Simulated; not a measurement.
Reactions of C₂H₆AlClO (`C[O][AlH][CH2]Cl`).

Gas-phase electronic energies from the program, PBE0-D4/def2-TZVP geometries. CCSD(T)/CBS is the MP2 limit (def2-TZVPP, def2-QZVPP) plus CCSD(T) − MP2 in def2-TZVPP, frozen cores. This one scheme is used for every species. DFT in def2-TZVPP. B3LYP here is the variant with VWN-RPA as its local correlation; programs differ in this. Triplets are unrestricted, without spin–orbit coupling. One conformer a species, not always the lowest. Close contacts that the SMILES don't draw, and that count in the energies: Cl···Al 2.55 Å in `C[O][AlH][CH2]Cl`; Cl···Al 2.70 Å in `[NH2][AlH][CH2]Cl`; Cl···Al 2.48 Å in `[SiH3][CH2][AlH][CH2]Cl`.

```csv
reaction,CCSD(T)/CBS(def2) (eV)
`C[O][AlH][CH2]Cl` + NH₃ → `[NH2][AlH][CH2]Cl` + CH₃OH,?
`C[O][AlH][CH2]Cl` + H₂ → `C[O][AlH2]` + `CCl`,-0.16
`C[O][AlH][CH2]Cl` + H–F → `C[O][AlH][F]` + `CCl`,?
`C[O][AlH][CH2]Cl` → `C[CH2][Al]([OH])[Cl]`,-2.99
`C[O][AlH][CH2]Cl` + `[SiH3]S` → `C[O][AlH][S][SiH3]` + `CCl`,-1.28
`C[O][AlH][CH2]Cl` + `C[SiH3]` → `[SiH3][CH2][AlH][CH2]Cl` + CH₃OH,1.22
`C[O][AlH][CH2]Cl` + H₂ → `[AlH2][CH2]Cl` + CH₃OH,1.37
`C[O][AlH][CH2]Cl` → `[AlH2][CH2]Cl` + `C=O`,2.67
`C[O][AlH][CH2]Cl` + `BN` → `B[NH][AlH][O]C` + `CCl`,-0.74
`C[O][AlH][CH2]Cl` → `C[O][AlH][Cl]` + `[CH2]` (triplet),?
```

**Question.** Fill in the missing values. (Estimate.)

**Answer.** Computed: `C[O][AlH][CH2]Cl` + NH₃ → `[NH2][AlH][CH2]Cl` + CH₃OH: +0.45 eV; `C[O][AlH][CH2]Cl` + H–F → `C[O][AlH][F]` + `CCl`: -1.95 eV; `C[O][AlH][CH2]Cl` → `C[O][AlH][Cl]` + `[CH2]` (triplet): +2.48 eV.

Largest T1 diagnostic: 0.015, for `C=O`.

Wall times of runs on species here (2 to 13 atoms): PBE0-D4/def2-TZVPP single point (20 runs), 0.05 to 4.3 s each on 2 to 4 threads; CCSD(T)/def2-QZVPP single point (8 runs), 0.15 to 87 s each on 2 threads; CCSD(T)/def2-TZVPP single point (20 runs), 0.1 s to 3.3 min each on 2 to 4 threads; PBE0-D4/def2-TZVP vibrational analysis (16 runs), 0.15 s to 2.6 min each on 2 to 4 threads. They ran on various AMD EPYC and Arm Neoverse processors (where recorded). Some hosts were shared, and the program was a development build.
